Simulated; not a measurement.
Species: C₄H₉O (charge 0, doublet). It need not be the lowest isomer of its formula. 
Geometry from a B3LYP-D3(BJ)/def2-TZVP optimisation:
SMILES: [CH2]C(O)CC
```xyz
14

C      1.6947     0.8120    -0.4399
C      0.5805    -0.1282    -0.1642
C     -0.7969     0.4951    -0.4065
C     -1.9429    -0.4922    -0.2229
O      0.6900    -0.6796     1.1588
H      1.5462     1.7056    -1.0304
H      2.6965     0.5570    -0.1217
H      0.6737    -1.0125    -0.8115
H     -0.9165     1.3456     0.2737
H     -0.8111     0.9058    -1.4209
H     -1.9274    -0.9207     0.7792
H     -2.9083    -0.0066    -0.3740
H     -1.8674    -1.3156    -0.9373
H      0.7815     0.0587     1.7735
```
Charge 0, spin multiplicity 2.

Quantity: atomisation energy (electronic, to ground-state atoms), in kcal/mol. Correlated levels leave the core frozen unless marked. Open shells are spin-unrestricted. No spin-orbit coupling. No relativistic terms. The coupled-cluster limit lacks core correlation, which all-electron functionals hold. Basis-set limits of correlation are two-point, X^-3; Hartree-Fock from the larger set.

| level | program | atomisation energy (kcal/mol) |
|---|---|---|
| HSE06-D3(BJ)/def2-TZVPD | unnamed code + dftd3 | 1300.6 |
| CAM-B3LYP-D3(BJ)/def2-TZVPD | unnamed code + dftd3 | ? |
| B2GP-PLYP-D4/def2-TZVPD | unnamed code + dftd4 | 1275.1 |
| SCS-MP2/6-31G | unnamed code | 1111.8 |
| CCSD(T)/CBS(cc-pVTZ,cc-pVQZ) | unnamed code | ? |

Task: Fill in the missing entries.

Result: 
- CAM-B3LYP-D3(BJ)/def2-TZVPD, atomisation energy (kcal/mol): 1298.5
- CCSD(T)/CBS(cc-pVTZ,cc-pVQZ), atomisation energy (kcal/mol): 1291.3
